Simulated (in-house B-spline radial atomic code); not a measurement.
## Ionising Bh III (Bh2+) with different functionals

Computed with an all-electron radial atomic-structure program (B-spline basis): scalar-relativistic (spin-free X2C) Hamiltonian, Fermi nucleus of rms radius 5.97332 fm, spin-polarised at highest spin, spherical fractional occupations for the functionals, and exact exchange of hybrids averaged over the configuration. The ionisation energy is the difference of two self-consistent energies, [Rn] 5f14 6d4 7s1 → [Rn] 5f14 6d4, without Breit or QED terms; ε is the level of the shell that loses the electron (its least bound occupied spin orbital). There is no spin-orbit coupling in this Hamiltonian.

```csv
method,rung,ΔSCF (eV),-ε(7s) (eV)
PBE0,global hybrid,27.65,24.71
B3LYP,global hybrid,27.65,24.42
TPSSh,global hybrid,27.62,24.09
BHandHLYP,global hybrid,?,?
r2SCAN0,global hybrid,27.84,25.09
B97-1,global hybrid,27.38,24.31
HSE06,range-separated hybrid,27.64,24.28
wB97X,range-separated hybrid,26.95,26.41
CAM-B3LYP,range-separated hybrid,?,?
LC-wPBE,range-separated hybrid,27.42,27.13
```

(1) What does BHandHLYP give?

(2) What does CAM-B3LYP give?

(3) Among the functionals, which spreads more, the ΔSCF values or the orbital energies?

(4) How do they compare with the NIST value?

Answers

(1) ΔSCF 27.22 eV, and -ε(7s) = 25.33 eV.

(2) ΔSCF 27.49 eV, and -ε(7s) = 25.80 eV.

(3) The orbital energies: ΔSCF values span about 0.89 eV and the orbital energies 3.04 eV.

(4) NIST lists 26.7 eV ± 0.5 (semi-empirical, ground level to ground level). Errors run from +0.25 to +1.14 eV; wB97X is closest (+0.25 eV), though others lie within the uncertainty of it, and part of that can be cancellation, since the calculations leave out spin-orbit coupling, Breit-QED terms, multiplet and fine-structure energies.

Cost: 9 timed runs behind this needed 1.3 to 11 s of wall time each (median 1.8 s), on one thread (processor not recorded).
